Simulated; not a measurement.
Reactions of C2H7MgNS, SMILES `C[N](C)[Mg][SH]`.

Calculated with an electronic-structure code (gas phase, PBE0-D4/def2-TZVP geometries, no zero-point term in ΔE). CBS: MP2 limit from def2 TZ/QZ plus the TZ coupled-cluster correction, frozen cores. This one scheme is used for every species, atoms too. DFT in def2-TZVPP. Open shells (•) are unrestricted, without spin–orbit coupling. Spin–orbit coupling would lower the free atoms: a little for C, S. For Mg outer-core shells are correlated without core-valence functions, so the limit isn't a true one: a few kJ/mol of doubt a bond, and 10 to 20 or more in all where bonds break to atoms. One conformer a species, not always the lowest.

```csv
reaction,CCSD(T)/CBS(def2) (kJ/mol)
`C[N](C)[Mg][SH]` + CH₃SH → `C[S][Mg][SH]` + `CNC`,-67
`C[N](C)[Mg][SH]` + NH₃ → `[NH2][Mg][SH]` + `CNC`,-10
`C[N](C)[Mg][SH]` → `[MgH][SH]` + `C=NC`,?
`C[N](C)[Mg][SH]` → `[Mg][SH]`• + `C[N]C`•,313
`C[N](C)[Mg][SH]` + `CNC` → `C[N](C)[Mg][N](C)C` + H₂S,89
`C[N](C)[Mg][SH]` + H₂ → `[MgH][SH]` + `CNC`,31
`C[N](C)[Mg][SH]` + CH₃OH → `C[O][Mg][SH]` + `CNC`,-73
`C[N](C)[Mg][SH]` + H₂O → `C[N](C)[Mg][OH]` + H₂S,?
`C[N](C)[Mg][SH]` + H–F → `C[N](C)[Mg][F]` + H₂S,-41
`C[N](C)[Mg][SH]` → 2 C• + 7 H• + Mg (atom) + N• + S•,?
```

Problem. Fill in the missing values. (Estimate.)

Solution. Computed: `C[N](C)[Mg][SH]` → `[MgH][SH]` + `C=NC`: +160.2 kJ/mol; `C[N](C)[Mg][SH]` + H₂O → `C[N](C)[Mg][OH]` + H₂S: +18.8 kJ/mol; `C[N](C)[Mg][SH]` → 2 C• + 7 H• + Mg (atom) + N• + S•: +4090.2 kJ/mol.

Largest T1 diagnostic: 0.014, for `C[N]C`•.

Wall times of runs on species here (2 to 19 atoms): PBE0-D4/def2-TZVPP single point (19 runs), 0.05 to 13 s each on 2 to 4 threads, plus one NVIDIA H100 GPU for one of the runs; PBE0-D4/def2-TZVP vibrational analysis (17 runs), 0.15 s to 11 min each on 2 to 4 threads. They ran on various AMD EPYC and Intel Xeon processors (where recorded). Some hosts and some GPUs were shared, and the program was a development build.
